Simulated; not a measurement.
`[CH3][GeH2][SiH2]N` → `[GeH2]` + `C[SiH2]N` at 400 K and 1 bar (germylene formation by 1,1-elimination).

Program: an electronic-structure code. Geometries: PBE0-D4/def2-TZVP. ΔE: electronic, gas phase. CCSD(T)/CBS adds triple-zeta CCSD(T) − MP2 to the extrapolated MP2 energy (def2 sets, frozen cores). For Ge outer-core shells are correlated without core-valence functions, which leaves a few kJ/mol of doubt a bond. Scalar relativity is left out up to krypton. One conformer a species, not always the lowest.

```json
{"species": "`[CH3][GeH2][SiH2]N`", "CCSD(T)/CBS energy (Eh)": "-2463.39249", "H − E (kJ/mol)": "290.3", "S (J/(mol·K))": "426.1"}
{"species": "`[GeH2]`", "CCSD(T)/CBS energy (Eh)": "-2077.24753", "H − E (kJ/mol)": "42.4", "S (J/(mol·K))": "231.0"}
{"species": "`C[SiH2]N`", "CCSD(T)/CBS energy (Eh)": "-386.08232", "H − E (kJ/mol)": "236.0", "S (J/(mol·K))": "334.0"}
```

H − E and S are ideal-gas, rigid-rotor, harmonic terms from PBE0-D4/def2-TZVP, for one conformer and one mirror image of each species. 1 Eh = 2625.50 kJ/mol, R = 8.31446 J/(mol·K).

Task: By hand: ΔE, ΔH, ΔS and ΔG.

Result: ΔE = (-2077.24753) + (-386.08232) − (-2463.39249) = 0.06264 Eh = 164.5 kJ/mol. Δ(H − E) = 42.4 + 236.0 − 290.3 = -11.9, so ΔH = 152.6 kJ/mol. ΔS = 231.0 + 334.0 − 426.1 = 138.9 J/(mol·K). ΔG = 152.6 − 400 × (138.9)/1000 = 97.0 kJ/mol.

Task: By hand: the equilibrium constant, and the temperature at which ΔG would vanish if ΔH and ΔS stayed fixed.

Result: log₁₀ K = −ΔG/(RT ln 10) = -12.7. ΔG = 0 at ΔH/ΔS = 1099 K.

The number of gas molecules changes by +1, which sets the sign of ΔS. A doubt of 5 kJ/mol in ΔE shifts log₁₀ K by 0.7 here. Other conformers and mirror images would add mixing entropy, several J/(mol·K) or more a flexible species. Modes under 60 cm⁻¹, often nearly free rotors, make the harmonic entropy too high. These are equilibria of isolated gas molecules and say nothing of rates. Largest T1 diagnostic: 0.012 (customary marks: 0.02 for closed shells, 0.045 for open ones).

Wall-clock times of runs on species here (3 to 13 atoms): PBE0-D4/def2-TZVP relaxation (3 runs), 2.7 to 37 s each; PBE0-D4/def2-TZVP vibrational analysis (3 runs), 3 s to 3.4 min each. They ran on 2 to 4 threads of Intel Xeon Platinum 8259CL (where recorded). Some hosts were shared, and the program was a development build.
